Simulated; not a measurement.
Final energies of [Cl3Ge]+ in kcal/mol relative to the state "singlet", each level at its own relaxed geometry (unnamed code in def2-TZVP; open shells unrestricted; singlets unrestricted at PBE, unrestricted at r2SCAN, unrestricted at B3LYP (VWN5), unrestricted at PBE0). A few starts can't show that the lowest structure is among them.

The multiplicity alone is fixed; the levels may sit in different spatial states of the open shells.

The structure taken as zero, at PBE0/def2-TZVP:

```xyz
4

Cl    -1.4947    -1.3955     0.0435
Ge     0.0000     0.0000     0.0000
Cl    -0.4617     1.9920    -0.0452
Cl     1.9564    -0.5965     0.0018
```
Charge +1, spin multiplicity 1.

```json
[
 {"state": "singlet", "ends at PBE0 as": "bonds of the start (D3h)", "PBE": "0.0", "r2SCAN": "0.0", "B3LYP (VWN5)": "0.0", "PBE0": "0.0"},
 {"state": "triplet", "ends at PBE0 as": "bonds of the start (Cs)", "PBE": "53.3", "r2SCAN": "55.9", "B3LYP (VWN5)": "55.7", "PBE0": "59.3"}
]
```
